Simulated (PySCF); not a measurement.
Bonds: Cu1-O2, Cu1-N8, Cu1-As17, O2-C3, C3-C4, C3-C5, C5-C6, C6-C7, C6-N8, As17-C18, As17-C19, As17-C20. C4 carries H9, H10, H11; C5 carries H12; C7 carries H13, H14, H15; N8 carries H16; C18 carries H21, H22, H23; C19 carries H24, H25, H26; C20 carries H27, H28, H29.

Geometry: PBE0-D3(BJ)/def2-SVP; GIAO shifts from PySCF 2.14.0 with density-fitted response routines, gas phase, non-relativistic, averaged over equivalent atoms.

At B3LYP/pcSseg-1 (pcSseg-2 on Cu) (369 basis functions):
```json
{"atoms": "O2", "δ (ppm)": "376.4"}
{"atoms": "C3", "δ (ppm)": "190.3"}
{"atoms": "C6", "δ (ppm)": "174.2"}
{"atoms": "C5", "δ (ppm)": "98.1"}
{"atoms": "C4", "δ (ppm)": "30.3"}
{"atoms": "C7", "δ (ppm)": "29.8"}
{"atoms": "C18/C19/C20", "δ (ppm)": "15.6"}
{"atoms": "N8", "δ (ppm)": "191.7"}
{"atoms": "H16", "δ (ppm)": "6.01"}
{"atoms": "H12", "δ (ppm)": "4.73"}
{"atoms": "H9/H10/H11", "δ (ppm)": "1.80"}
{"atoms": "H13/H14/H15", "δ (ppm)": "1.78"}
{"atoms": "H21/H22/H23/H24/H25/H26/H27/H28/H29", "δ (ppm)": "1.12"}
{"atoms": "As17", "δ (ppm)": "535.6"}
```

Shifts are taken against calculated references (same method and geometry level): 17O (334.04 ppm) vs H2O; 13C (179.24 ppm), 1H (31.38 ppm) against TMS; 15N (263.54 ppm) against NH3; AsH3 for 75As (1863.78 ppm).

Task: What do these become at PBE/pcSseg-1 (pcSseg-2 on Cu)?

Result: 
```json
{"atoms": "O2", "δ at PBE/pcSseg-1 (pcSseg-2 on Cu)": "378.5", "change": "+2.1"}
{"atoms": "C3", "δ at PBE/pcSseg-1 (pcSseg-2 on Cu)": "182.6", "change": "-7.7"}
{"atoms": "C6", "δ at PBE/pcSseg-1 (pcSseg-2 on Cu)": "165.0", "change": "-9.2"}
{"atoms": "C5", "δ at PBE/pcSseg-1 (pcSseg-2 on Cu)": "99.1", "change": "+1.0"}
{"atoms": "C4", "δ at PBE/pcSseg-1 (pcSseg-2 on Cu)": "30.1", "change": "-0.2"}
{"atoms": "C7", "δ at PBE/pcSseg-1 (pcSseg-2 on Cu)": "29.6", "change": "-0.2"}
{"atoms": "C18/C19/C20", "δ at PBE/pcSseg-1 (pcSseg-2 on Cu)": "16.6", "change": "+1.0"}
{"atoms": "N8", "δ at PBE/pcSseg-1 (pcSseg-2 on Cu)": "190.7", "change": "-1.0"}
{"atoms": "H16", "δ at PBE/pcSseg-1 (pcSseg-2 on Cu)": "6.25", "change": "+0.24"}
{"atoms": "H12", "δ at PBE/pcSseg-1 (pcSseg-2 on Cu)": "4.95", "change": "+0.22"}
{"atoms": "H9/H10/H11", "δ at PBE/pcSseg-1 (pcSseg-2 on Cu)": "1.81", "change": "+0.01"}
{"atoms": "H13/H14/H15", "δ at PBE/pcSseg-1 (pcSseg-2 on Cu)": "1.79", "change": "+0.01"}
{"atoms": "H21/H22/H23/H24/H25/H26/H27/H28/H29", "δ at PBE/pcSseg-1 (pcSseg-2 on Cu)": "1.16", "change": "+0.04"}
{"atoms": "As17", "δ at PBE/pcSseg-1 (pcSseg-2 on Cu)": "557.2", "change": "+21.6"}
```

Referencing at the same level of theory: 17O (334.63 ppm) against H2O; 13C (180.03 ppm), 1H (31.20 ppm) against TMS; 15N (265.06 ppm) against NH3; AsH3 for 75As (1871.14 ppm).

The largest change is at As17 (arsenic bonded to 3 C, Cu). Cost: 369 basis functions. The order of the carbon signals is the same at both levels.

Relativistic effects, spin–orbit coupling among them, are left out; they matter for As and for the light atoms bonded to it. Unscaled 17O shifts of doubly bonded oxygen tend to come out too high, by tens of ppm or more. Experimental scales use liquid or dissolved standards, which lie at an offset from isolated NH3 (liquid NH3: subtract about 20 ppm) and H2O (liquid H2O: subtract about 36 ppm). Unscaled 15N shifts of sp2 nitrogen often come out too high even then, by a few to some tens of ppm.

Wall times with 29 atoms in the input: B3LYP/pcSseg-1 Cu:pcSseg-2 NMR shielding, 80 s; PBE/pcSseg-1 Cu:pcSseg-2 NMR shielding, 1.9 min. They ran on 2 threads of Intel Xeon 6975P-C. This isn't a like-for-like benchmark. The hosts were shared, so the times are rough.
